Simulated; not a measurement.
Effect of the nuclear size on neutral flerovium, [Rn] 5f14 6d10 7s2 7p2. Calculated with a radial shooting solver on a logarithmic mesh with Libxc functionals: Dirac Kohn-Sham, LDA (Slater exchange, Perdew-Wang correlation), spin-unpolarised, spherical densities, finite nucleus; open shells are shared between the two j in proportion to 2j + 1; Fermi nuclear charge, rms radius 6.1 fm. The rms radius is varied about that value; shifts are against it.

\begin{tabular}{lrrrrrrrrr}
rms radius (fm) & total energy shift (eV) & density at nucleus (e/bohr^3) & 1s1/2 shift (meV) & 2s1/2 shift (meV) & 6s1/2 shift (meV) & 6p1/2 shift (meV) & 7s1/2 shift (meV) & 7p1/2 shift (meV) & 7p3/2 shift (meV) \\ \hline
5.005 & -1120 & 5.065e+07 & -395000 & -86400 & -456 & -68.5 & -59.1 & -2.96 & 3.11 \\
5.5726 & -543 & 4.562e+07 & -191000 & -41800 & -221 & -33.3 & -28.6 & -1.44 & 1.51 \\
6.1036 & 0 & 4.175e+07 & 0.000 & 0.000 & 0.000 & 0.000 & 0.000 & 0.000 & 0.000 \\
6.4332 & 338 & 3.967e+07 & 119000 & 26000 & 137 & 20.8 & 17.7 & 0.905 & -0.941 \\
6.9032 & 821 & 3.703e+07 & 289000 & 63000 & 332 & 50.6 & 43.0 & 2.21 & -2.29 \\
\end{tabular}

Slopes of the eigenvalues against <r^2> in GHz/fm^2, as finite differences over the two radii next to the reference (eigenvalue slopes, not the field-shift constants of lines): 1s1/2 7260000, 2s1/2 1590000, 6s1/2 8370, 6p1/2 1270, 7s1/2 1080, 7p1/2 55.0, 7p3/2 -57.3.

Timing: 5 timed runs behind this took 0.23 s of wall time each, on one thread (processor not recorded).
